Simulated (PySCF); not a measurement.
Geometry (Å), X unknown:
| atom | x | y | z |
| --- | --- | --- | --- |
| X1 | 0.09 | -0.08 | -0.97 |
| C2 | -0.12 | 0.09 | 1.56 |
| O3 | -0.23 | 0.15 | 2.67 |
| F4 | 2.03 | 0.02 | -0.96 |
| F5 | -0.95 | 1.54 | -1.28 |
| F6 | -0.77 | -1.82 | -1.07 |

Total charge 0, multiplicity 1, PBE0-D3(BJ)/def2-SVP geometry.

GIAO shieldings of the other atoms, PBE0, dyall-v2z on X and pcJ-1 elsewhere, two-component X2C with screened spin–orbit coupling, gas phase (PySCF).

```json
{"atoms": "F4/F5/F6", "spin-free (ppm)": "375.9", "with spin–orbit (ppm)": "382.4"}
{"atoms": "O3", "spin-free (ppm)": "-73.1", "with spin–orbit (ppm)": "-69.9"}
{"atoms": "C2", "spin-free (ppm)": "3.4", "with spin–orbit (ppm)": "2.9"}
```

The difference holds spin–orbit coupling and the nuclei's own spin-dependent field terms, which count from fluorine on.

What is X, and roughly what is its own shielding with spin–orbit coupling?

Answers

X is indium (In); σ = 4373 ppm at X1. The compound is `[O+]#[C-]->[In]([F])([F])[F]`, CF₃InO.

Of two timed runs behind this (PBE0/pcJ-1 In:dyall-v2z NMR shielding; inputs of 6 atoms), the shorter took 49 s of wall time and the longer 2.3 min, on one thread of Intel Xeon Platinum 8259CL. The hosts were shared with other jobs, which can slow a run.
